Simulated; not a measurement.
Reactions of `C[SiH2][SiH](Cl)Cl`.

Isolated molecules relaxed with PBE0-D4/def2-TZVP; ΔE leaves out vibrations. CCSD(T)/CBS is the MP2 limit (def2-TZVPP, def2-QZVPP) plus CCSD(T) − MP2 in def2-TZVPP, frozen cores. This one scheme is used for every species. DFT in def2-TZVPP. For Ga outer-core shells are correlated without core-valence functions, which leaves a few kJ/mol of doubt a bond. Scalar relativity is left out up to krypton. Each species was taken in one conformer, which may not be the lowest.

| reaction | PBE0-D4 (kJ/mol) | HF/CBS(def2) (kJ/mol) | MP2/CBS(def2) (kJ/mol) | ωB97M-V (kJ/mol) | CCSD(T)/CBS(def2) (kJ/mol) |
| --- | --- | --- | --- | --- | --- |
| `C[SiH2][SiH](Cl)Cl` + `OC(F)(F)F` → `FC(F)(F)O[SiH](Cl)Cl` + `C[SiH3]` | -72 | -112 | -94 | -94 | -90 |
| `C[SiH2][SiH](Cl)Cl` + CH₄ → `C[SiH](Cl)Cl` + `C[SiH3]` | 4 | -19 | -9 | -10 | -5 |
| `C[SiH2][SiH](Cl)Cl` + `CSS` → `C[SiH2]SSC` + `Cl[SiH2]Cl` | -55 | -67 | -74 | -65 | -64 |
| `C[SiH2][SiH](Cl)Cl` + H₂ → `C[SiH3]` + `Cl[SiH2]Cl` | -7 | -54 | -14 | -20 | -16 |
| `C[SiH2][SiH](Cl)Cl` + `[SH][GaH2]` → `C[SiH2][S][GaH2]` + `Cl[SiH2]Cl` | -54 | -71 | -74 | -64 | -65 |
| `C[SiH2][SiH](Cl)Cl` + `CBS` → `CBS[SiH2]C` + `Cl[SiH2]Cl` | -45 | -63 | -64 | -56 | -55 |

Largest T1 diagnostic: 0.013, for `[SH][GaH2]`.

Wall times of runs on species here: PBE0-D4/def2-TZVP vibrational analysis (13 runs), 0.15 s to 4.5 min each. They ran on 2 to 4 threads of AMD EPYC 7R13 or Arm Neoverse V2 (where recorded), plus one NVIDIA H100 GPU for 2 of the runs. Some shared hosts and GPUs; development build.
